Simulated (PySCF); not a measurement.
Species: C6H9FN (charge -1).
Cartesian coordinates in Å at the GFN2-xTB level; atoms count from 1:
```xyz
17
C6H9FN angstrom
C     -2.447    0.597   -0.460
C     -1.354   -0.440   -0.225
C     -0.032    0.195    0.198
C      1.069   -0.848    0.483
C      2.390   -0.266    0.904
F      2.264    0.357    2.210
C      3.139    0.444    0.009
N      3.925    0.851   -0.760
H     -3.380    0.124   -0.769
H     -2.634    1.162    0.452
H     -2.143    1.298   -1.236
H     -1.198   -1.015   -1.143
H     -1.684   -1.141    0.549
H      0.320    0.867   -0.589
H     -0.186    0.792    1.101
H      0.708   -1.525    1.269
H      1.238   -1.443   -0.422
```

The geometry is computed with GFN2-xTB (gas phase).

Take the most abundant isotopes and a rigid rotor. The values belong to one conformer with, in the numbering `[CH3:1][CH2:2][CH2:3][CH2:4][C-:5]([F:6])[C:7]#[N:8]`, C1–C2–C3–C4 178°, C2–C3–C4–C5 180°, C3–C4–C5–F6 67°.

(1) What are A, B and C (MHz)?

(2) Classify the top.

(3) Is it planar, by Δ = Ic − Ia − Ib?

(4) Estimate the classical rotational partition function at 50 K, 298.15 K and 500 K.

Results:

(1) Ia = 139.05, Ib = 553.81, Ic = 620.52 u·Å²; 505379 MHz·u·Å²/I gives A = 3634, B = 912.5, C = 814.4 MHz.

(2) A near-prolate asymmetric top; Ray's κ = -0.930.

(3) Not planar: Δ = Ic − Ia − Ib = -72.35 u·Å². For a rigid frame Δ = −2 Σ m c², so Σ m c² = 36.18 u·Å² lies off the ab plane: 11.55 from hydrogen and 24.63 from heavier atoms. The atom farthest from that plane is 1.70 Å away.

(4) Point group C1, symmetry number σ = 1; q = (√π/σ)·√((kT/h)³/(ABC)), k/h = 20836.6 MHz/K: 36300 at 50 K, 528000 at 298.15 K, 1150000 at 500 K.

Stationary, but not proved a minimum. Zero-point vibration and centrifugal distortion are left out.

Timing: the TDDFT CAM-B3LYP/def2-SVPD run behind this (17 atoms in its input) needed 41 s on one thread of Arm Neoverse V2, with a peak memory of 1.1 GiB. The host was shared with other jobs.
